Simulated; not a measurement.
Reaction (redistribution): `C[Si](O)(O)O` + `[AlH2][O][GaH2]` → `O[Si](O)(O)[O][GaH2]` + `[CH3][AlH2]`

Isolated molecules relaxed with PBE0-D4/def2-TZVP; ΔE leaves out vibrations. CBS: MP2 limit from def2 TZ/QZ plus the TZ coupled-cluster correction, frozen cores. This one scheme is used for every species. DFT in def2-TZVPP. For Ga outer-core shells are correlated without core-valence functions, which leaves a few kJ/mol of doubt a bond. Scalar relativity is left out up to krypton. One conformer a species, not always the lowest. Close contacts that the SMILES don't draw, and that count in the energies: Ga···O 2.20 Å in `O[Si](O)(O)[O][GaH2]`.

CCSD(T)/CBS gives +0.17 eV.

(1) Another level gave +0.32 eV. Which?
A. revPBE-D4/def2-TZVPP
B. BLYP-D4/def2-TZVPP
C. HF/def2-TZVPP
D. r2SCAN-D4/def2-TZVPP

Largest T1 diagnostic among the species: 0.015.

Answers

(1) B. BLYP-D4 0.32, r2SCAN-D4 0.16, revPBE-D4 0.22, HF/def2-TZVPP 0.27 eV.

In def2-TZVPP, CCSD(T) changes the Hartree–Fock value by −0.11 eV (the triples alone add −0.02 eV) and MP2 changes it by −0.08 eV. Leaving LDA and LC-ωPBE aside and taking each functional with its dispersion term where it has one, the values, not all of them listed here, spread over 0.18 eV, from r2SCAN0-D4 to BLYP-D4. LDA lies −0.15 eV from PBE without D4. From PBE to PBE0 (25 % exact exchange), in def2-TZVPP and without D4, ΔE moves by −0.05 eV.

CCSD(T)/CBS has its own doubt, a few kJ/mol and more with outer-core shells, so smaller differences from it don't rank the levels.

Wall times of runs on species here (7 to 11 atoms): revPBE-D4/def2-TZVPP single point (4 runs), 1 to 14 s each on 2 to 4 threads, plus one NVIDIA H100 GPU for one of the runs; PBE0-D4/def2-TZVP vibrational analysis (4 runs), 36 s to 2.8 min each on 2 to 4 threads, plus one NVIDIA H100 GPU for one of the runs. They ran on AMD EPYC 7R13 or Arm Neoverse V2 (where recorded). Some hosts and some GPUs were shared, so the times are rough. The program was a development build.
